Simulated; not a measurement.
All-electron atom: S2+ in [Ne] 3s2 3p2 (the NIST ground configuration). All-electron calculation, non-relativistic Kohn-Sham, BLYP, spin-polarised, spherical densities, point nucleus; open shells are filled with parallel spins first. Program: a radial shooting solver on a logarithmic mesh with Libxc functionals.

Unscreened Slater integrals over Kohn-Sham orbitals (eV). They are taken over the spin-up orbitals.

integral    value
F0(3p,3p)  14.001
F2(3p,3p)  7.1330
F0(3p,3s)  14.715
G1(3p,3s)  9.8196
F0(3p,2p)  18.990
F2(3p,2p)  3.3257
G0(3p,2p)  1.3583
G2(3p,2p)  1.3527
F0(3p,2s)  18.758
G1(3p,2s)  1.0437
F0(3s,3s)  15.557
F0(3s,2p)  20.626
G1(3s,2p)  1.5875
F0(3s,2s)  20.434
G0(3s,2s)  1.2687
F0(2p,2p)  56.459
F2(2p,2p)  26.115
F0(2p,2s)  53.340
G1(2p,2s)  31.563
F0(2s,2s)  51.282

Derived for the open shells (J is the average intra-shell exchange parameter used in DFT+U). 3p: J = F2/5 = 1.427 eV; in LS coupling 1D lies 6 F2/25 = 1.712 eV above 3P.

Timing: the calculation behind this took 0.08 s (wall time) on one thread (processor not recorded).
